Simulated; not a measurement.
Program: an electronic-structure code. Geometries: PBE0-D4/def2-TZVP. ΔE: electronic, gas phase. CCSD(T)/CBS is the MP2 limit (def2-TZVPP, def2-QZVPP) plus CCSD(T) − MP2 in def2-TZVPP, frozen cores. This one scheme is used for every species, atoms too. Functionals use def2-TZVPP. B3LYP here is the variant with VWN-RPA as its local correlation; programs differ in this. No spin–orbit coupling; open shells (•) take unrestricted orbitals. Spin–orbit coupling would lower the free atoms: a little for C, O. Elements past krypton have def2 core potentials. Bonds to Sb are less sure, by a few kJ/mol each and by 10 to 20 or more in all where they break to atoms, as the def2 sets lack core-valence functions.

Consider the atomization: `C[CH]1C[O][SbH]1` → 3 C• + 7 H• + O• + Sb•.

CCSD(T)/CBS gives +1054.0 kcal/mol.

Question: Another level gave +1032.5 kcal/mol. Which?
A. PBE0-D4/def2-TZVPP
B. SCS-MP2/def2-TZVPP
C. B3LYP/def2-TZVPP
D. CCSD(T)/def2-TZVPP

Answer: B. SCS-MP2/def2-TZVPP 1032.5, PBE0-D4 1055.2, CCSD(T)/def2-TZVPP 1024.0, B3LYP 1041.3 kcal/mol.

Largest T1 diagnostic among the species: 0.014.

The D4 term adds +11.2 kcal/mol with B3LYP and +5.8 kcal/mol with PBE0; it sums over pairs of atoms, weighted by their polarisabilities, and B3LYP, whose exchange is more repulsive, gets the larger term. In def2-TZVPP, CCSD(T) changes the Hartree–Fock value by +289.8 kcal/mol (the triples alone add +18.6 kcal/mol) and MP2 changes it by +302.3 kcal/mol; breaking electron pairs costs correlation energy, which Hartree–Fock lacks. From PBE to PBE0 (25 % exact exchange), in def2-TZVPP and without D4, ΔE moves by −22.5 kcal/mol: exact exchange takes away binding that semilocal exchange gives to molecules.

For atomizations the MP2-based limit and the directly extrapolated one differ by several kJ/mol either way, and by 10 to 25 for some Ge, Se and Sn compounds, so smaller differences from it don't rank the levels.

Wall-clock times of runs on species here (12 atoms): PBE0-D4/def2-TZVPP single point, 2.1 s; MP2/def2-QZVPP single point, 20 s; PBE0-D4/def2-TZVP relaxation, 31 s; CCSD(T)/def2-TZVPP single point, 1.7 min. They ran on 4 threads of Intel Xeon 6975P-C. The hosts were shared with other jobs. The program was a development build.
